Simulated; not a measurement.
A set of 12 reactions (ligand exchange), with CCSD(T)/CBS values in kJ/mol:

```csv
reaction,ΔE
`C[SiH2][SiH2][SiH3]` + `[NH2][GeH3]` → `C[SiH2][NH][GeH3]` + `[SiH3][SiH3]`,-54.9
`C[B](F)[GeH2][Cl]` + NH₃ → `CB(N)F` + `[Cl][GeH3]`,-131.2
`C[S][Zr]([F])([S]C)[S]C` + HCl → `C[S][Zr]([Cl])([S]C)[S]C` + H–F,4.1
`F[SiH](Cl)[GeH2][Cl]` + `BCS` → `BCS[SiH](F)Cl` + `[Cl][GeH3]`,-87.9
`C[CH2][Mg][O][SiH3]` + `OC(O)F` → `OC(F)O[SiH3]` + `C[CH2][Mg][OH]`,36.5
`FC(F)(F)C[O][Ge]([Cl])([Cl])[Cl]` + H₂S → `[SH][Ge]([Cl])([Cl])[Cl]` + `OCC(F)(F)F`,-16.9
`O[CH2][InH][OH]` + H–F → `[OH][InH][F]` + CH₃OH,-84.0
`C[SiH2][SiH2][SiH3]` + `OCO` → `C[SiH2]OCO` + `[SiH3][SiH3]`,-84.0
`[CH3][V](=[O])([F])[F]` + H–F → `[O]=[V]([F])([F])[F]` + CH₄,-120.6
`S[SiH2][O][GeH3]` + `OCS` → `SCO[SiH2]S` + `[OH][GeH3]`,11.7
`[SiH3][O][Al]([Cl])[O][SiH3]` + `O[SiH](O)[SiH3]` → `O[SiH]([SiH3])O[SiH3]` + `[OH][Al]([Cl])[O][SiH3]`,7.0
`N[SiH2][SiH](N)F` + H–F → `N[SiH](F)[SiH2]F` + NH₃,-78.6
```

Calculated with an electronic-structure code (gas phase, PBE0-D4/def2-TZVP geometries, no zero-point term in ΔE). CCSD(T)/CBS adds triple-zeta CCSD(T) − MP2 to the extrapolated MP2 energy (def2 sets, frozen cores). This one scheme is used for every species. DFT in def2-TZVPP. B3LYP here is the variant with VWN-RPA as its local correlation; programs differ in this. Elements past krypton have def2 core potentials. For Ge, In, Mg, V, Zr outer-core shells are correlated without core-valence functions, which leaves a few kJ/mol of doubt a bond. Scalar relativity is left out up to krypton. Each species was taken in one conformer, which may not be the lowest. Close contacts that the SMILES don't draw, and that count in the energies: H···Zr 2.50 Å in `C[S][Zr]([F])([S]C)[S]C`; H···Zr 2.66 Å in `C[S][Zr]([Cl])([S]C)[S]C`; S···B 2.11 Å in `BCS[SiH](F)Cl`.

Give the mean, mean absolute and largest difference (level minus CCSD(T)/CBS, kJ/mol) for: PBE0-D4, B3LYP-D4, B2PLYP, PBE, r2SCAN, PBE0, MP2/def2-TZVPP, SCS-MP2/def2-TZVPP, CCSD/def2-TZVPP, HF/def2-QZVPP, MP2/def2-QZVPP, SCS-MP2/def2-QZVPP, MP2/CBS(def2), CCSD/CBS(def2). (An estimate is asked.)

Computed: 
| level | mean | mean absolute | largest |
| --- | --- | --- | --- |
| PBE0-D4 | 0.5 | 6.5 | -17.5 |
| B3LYP-D4 | -2.6 | 5.8 | -24.5 |
| B2PLYP | -4.4 | 7.6 | -33.5 |
| PBE | 0.3 | 9.8 | -34.4 |
| r2SCAN | -3.7 | 7.9 | -37.2 |
| PBE0 | 0.3 | 6.8 | -20.0 |
| MP2/def2-TZVPP | -4.8 | 6.6 | -26.8 |
| SCS-MP2/def2-TZVPP | -4.2 | 5.8 | -23.0 |
| CCSD/def2-TZVPP | 0.7 | 4.1 | 9.6 |
| HF/def2-QZVPP | -4.9 | 18.6 | -43.2 |
| MP2/def2-QZVPP | -4.9 | 6.0 | -21.7 |
| SCS-MP2/def2-QZVPP | -4.4 | 5.1 | -18.5 |
| MP2/CBS(def2) | -4.7 | 5.9 | -17.1 |
| CCSD/CBS(def2) | 0.8 | 3.3 | 9.5 |

The largest T1 diagnostic in the set is 0.032, for `[O]=[V]([F])([F])[F]` (customary mark 0.02).

CCSD(T)/CBS is a level of theory with its own doubt, and the functionals carry their triple-zeta basis error, so these figures describe this set and don't rank the functionals.

Wall times of runs on species here (2 to 17 atoms): PBE0-D4/def2-TZVPP single point (41 runs), 0.15 to 10 s each on 2 to 5 threads, plus one NVIDIA H100 GPU for 3 of the runs; B3LYP-D4/def2-TZVPP single point (41 runs), 0.25 to 16 s each on 2 to 5 threads, plus one NVIDIA H100 GPU for 3 of the runs; CCSD(T)/def2-QZVPP single point (10 runs), 0.75 to 87 s each on 2 to 4 threads, plus one NVIDIA H100 GPU for 3 of the runs; PBE0-D4/def2-TZVP relaxation (41 runs), 0.6 s to 4.6 min each on 2 to 5 threads, plus one NVIDIA H100 GPU for 5 of the runs; CCSD(T)/def2-TZVPP single point (41 runs), 0.25 s to 17 min each on 2 to 5 threads, plus one NVIDIA H100 GPU for 7 of the runs; PBE0-D4/def2-TZVP vibrational analysis (32 runs), 1.2 s to 4.8 min each on 2 to 4 threads, plus one NVIDIA H100 GPU for 3 of the runs. They ran on various AMD EPYC, Arm Neoverse and Intel Xeon processors (where recorded). Some hosts and some GPUs were shared, and the program was a development build.
